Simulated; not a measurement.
`[OH][Ga]([SH])[SiH2]F` + CH₃NH₂ → `CN[SiH2]F` + `[OH][GaH][SH]`  (cleavage of the Si–Ga bond)

Program: an electronic-structure code. Geometries: PBE0-D4/def2-TZVP. ΔE: electronic, gas phase. CCSD(T)/CBS is the MP2 limit (def2-TZVPP, def2-QZVPP) plus CCSD(T) − MP2 in def2-TZVPP, frozen cores. DFT in def2-TZVPP. B3LYP here is the variant with VWN-RPA as its local correlation; programs differ in this. For Ga outer-core shells are correlated without core-valence functions, which leaves a few kJ/mol of doubt a bond. Scalar relativity is left out up to krypton. One conformer a species, not always the lowest.

| level | ΔE (kJ/mol) |
| --- | --- |
| revPBE-D4 | -53.3 |
| B97M-V | -70.7 |
| CAM-B3LYP-D4 | -73.4 |
| PBE-QIDH | -69.5 |
| r2SCAN | -66.1 |
| B3LYP | -64.1 |
| HF/def2-TZVPP | -79.4 |
| MP2/def2-TZVPP | -76.1 |

Problem. What does CCSD(T)/CBS give? (An estimate is asked.)

Solution. The program gave: -68.5 kJ/mol. The listed levels differ from it by 15.2, -2.2, -4.9, -1.0, 2.4, 4.4, -10.9, -7.6 kJ/mol.

Largest T1 diagnostic among the species: 0.014.

In def2-TZVPP, CCSD(T) changes the Hartree–Fock value by +10.1 kJ/mol (the triples alone add +1.3 kJ/mol) and MP2 changes it by +3.3 kJ/mol. Leaving LDA and LC-ωPBE aside and taking each functional with its dispersion term where it has one, the values, not all of them listed here, spread over 21.3 kJ/mol, from CAM-B3LYP-D4 to PBE-D4. LDA lies −15.6 kJ/mol from PBE without D4. From PBE to PBE0 (25 % exact exchange), in def2-TZVPP and without D4, ΔE moves by −6.9 kJ/mol.

CCSD(T)/CBS has its own doubt, a few kJ/mol and more with outer-core shells, so smaller differences from it don't rank the levels.

Wall-clock times of runs on species here (6 to 10 atoms): revPBE-D4/def2-TZVPP single point (4 runs), 0.85 to 2.6 s each; PBE0-D4/def2-TZVPP single point (4 runs), 1.1 to 4.2 s each; MP2/def2-QZVPP single point (4 runs), 4.9 to 23 s each; PBE0-D4/def2-TZVP vibrational analysis (4 runs), 25 s to 3.2 min each. They ran on 2 to 4 threads of AMD EPYC 7R13 or Intel Xeon Platinum 8488C (where recorded). Some hosts were shared with other jobs. The program was a development build.
